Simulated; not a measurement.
Other settings, tried on Au(NCMe)Cl (C₂H₃AuClN).

```yaml
crystal:
  periodic: [false, false, false]
  atoms:
    - {symbol: Au, position_ang: [-0.011572, 0.002647, -2.790472]}
    - {symbol: N, position_ang: [-0.011550, -0.007010, -0.807598]}
    - {symbol: C, position_ang: [-0.003527, -0.004459, 0.345555]}
    - {symbol: C, position_ang: [0.006355, -0.002739, 1.791828]}
    - {symbol: H, position_ang: [0.270351, 0.998079, 2.163551]}
    - {symbol: H, position_ang: [0.744717, -0.728713, 2.162332]}
    - {symbol: H, position_ang: [-0.987990, -0.276079, 2.173958]}
    - {symbol: Cl, position_ang: [-0.006775, 0.018274, -5.039134]}
basis:
  gaussian: {orbitals: def2-SVPD}
hamiltonian: {xc: {name: PBE}, dispersion: d4}
scf: {omitted_lower_state_checks: [starts]}
```

```sh
$ dft run in.yaml --threads 4 --pin off --events-out ev --progress --plain --max-ram 3916MiB
```

Shortened log:

```
Functional definition: PBE
1308 factors; their error is unknown
mean field evaluation 1: about -19809.6024 eV, gradient 5.1e1 eV
mean field evaluation 2: about -19802.4221 eV, gradient 7.4e1 eV
mean field evaluation 4: about -19815.7296 eV, gradient 5.4e0 eV
mean field evaluation 8: about -19815.7995 eV, gradient 2.0e-1 eV
mean field evaluation 16: about -19815.7515 eV, gradient 1.2e-4 eV
mean field -19815.75151973 eV, -728.2154367513 hartree, gradient 1.2e-5 eV, S^2 0.000000; 0 other end points of the search recorded, 0 dependent functions left out
reference -19815.75156636 eV, -728.2154384648 hartree; 29, 29 occupied and 117, 117 virtual orbitals, 1308 factors
Total energy: -19815.92386173 eV, -728.2217702031 hartree
Checks for a lower state left out: starts
```

Run time 1.2 s (4 threads of Arm Neoverse V2 on a shared host).

In the def2 sets Au takes a core potential; there is no spin–orbit coupling.
